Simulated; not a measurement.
C6H9S6V⁺, that is V(S2CMe)3 with one electron fewer. The state is a doublet with charge 1. Geometry PBE-D4/def2-SVP, that of the neutral triplet; atoms count from 1.

Cartesian coordinates in Å:
```
V -0.0101 0.0020 -0.0254
S 1.9124 -1.3174 0.6413
C 1.3047 -2.4512 -0.4819
C 1.9672 -3.7831 -0.6773
S -0.1149 -2.0371 -1.3348
H 1.7951 -4.1635 -1.7031
H 3.0533 -3.7196 -0.4709
H 1.5317 -4.5199 0.0329
S 0.6167 2.0437 1.1218
C 1.3892 2.4278 -0.3520
C 2.1917 3.6865 -0.5038
S 1.2626 1.3018 -1.6290
H 2.1900 4.0319 -1.5562
H 1.8069 4.4845 0.1605
H 3.2475 3.4881 -0.2165
S -1.5460 -0.8316 1.6555
C -2.7185 0.0261 0.7584
C -4.1473 0.0947 1.2113
S -2.1961 0.8491 -0.6434
H -4.8310 0.2056 0.3469
H -4.4200 -0.8021 1.8009
H -4.2853 0.9838 1.8649
```

Estimate the Mulliken populations from the PBE0/def2-TZVP orbitals of the program.


```
atom  charge (e)  spin (α − β)  d electrons
  V1        0.02          1.35         3.51
  S2       -0.04         -0.10            –
  C3        0.26          0.06            –
  C4       -0.39          0.00            –
  S5       -0.03         -0.10            –
  H6        0.18          0.00            –
  H7        0.18          0.00            –
  H8        0.19          0.01            –
  S9       -0.05         -0.07            –
 C10        0.26          0.02            –
 C11       -0.39          0.00            –
 S12       -0.04         -0.06            –
 H13        0.18          0.00            –
 H14        0.18          0.00            –
 H15        0.19          0.00            –
 S16       -0.05         -0.06            –
 C17        0.26          0.02            –
 C18       -0.39          0.00            –
 S19       -0.04         -0.08            –
 H20        0.18          0.00            –
 H21        0.18          0.00            –
 H22        0.19          0.00            –
```
Mulliken values depend strongly on the basis.

Where does the spin sit?

Summed by element: V 1.35, S -0.46, C 0.10, H 0.01, of 1 unpaired in all. Largest on single atoms: V1 1.35, S2 -0.10, S5 -0.10.

And the Mayer bond orders between heavy atoms (over 0.3)?

V1–S2 0.94 (2.43 Å); V1–S5 0.94 (2.43 Å); V1–S9 0.95 (2.42 Å); V1–S12 0.89 (2.43 Å); V1–S16 0.88 (2.42 Å); V1–S19 0.95 (2.42 Å); S2–C3 1.32 (1.71 Å); C3–C4 0.99 (1.50 Å); C3–S5 1.32 (1.71 Å); S9–C10 1.28 (1.71 Å); C10–C11 1.00 (1.50 Å); C10–S12 1.34 (1.71 Å); S16–C17 1.35 (1.71 Å); C17–C18 1.00 (1.50 Å); C17–S19 1.28 (1.71 Å).
